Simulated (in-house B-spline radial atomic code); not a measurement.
Successive ionisation energies of protactinium; each step leads to the configuration of the next row (after the last: [Ne] 3s2 3p3). NIST's values go from ground level to ground level; the uncertainty of those that are theory runs from under 0.1 % in few-electron ions to several per cent in heavy many-electron ones. Computed with a radial B-spline atomic code at the basis-set limit: non-relativistic Hartree-Fock, average of the configuration, point nuclei.

This level leaves out relativity, spin-orbit splitting included, which matters for heavy ions.

```csv
ion,configuration,ionisation energy (eV),tabulated value (eV),computed minus tabulated (eV),highest orbital,largest mean radius (bohr)
Pa70+,[Ar] 3d3,8409.6,8590,-180,3d,0.16387
Pa71+,[Ar] 3d2,?,?,?,?,?
Pa72+,[Ar] 3d1,8764.7,8960,-195,3d,0.16258
Pa73+,[Ne] 3s2 3p6,?,?,?,?,?
Pa74+,[Ne] 3s2 3p5,9385.0,9620,-235,3p,0.16146
Pa75+,[Ne] 3s2 3p4,9538.0,9790,-252,3p,0.161
```

Task: Fill in the row of Pa71+.

Result: ionisation energy (eV): 8586.4; tabulated value (eV): 8780; computed minus tabulated (eV): -194; highest orbital: 3d; largest mean radius (bohr): 0.16322.

Task: Fill in the row of Pa73+.

Result: ionisation energy (eV): 9232.8; tabulated value (eV): 9460; computed minus tabulated (eV): -227; highest orbital: 3p; largest mean radius (bohr): 0.16194.

Cost: 7 timed runs behind this took 0.03 to 0.05 s of wall time each (median 0.03 s), on one thread (processor not recorded).
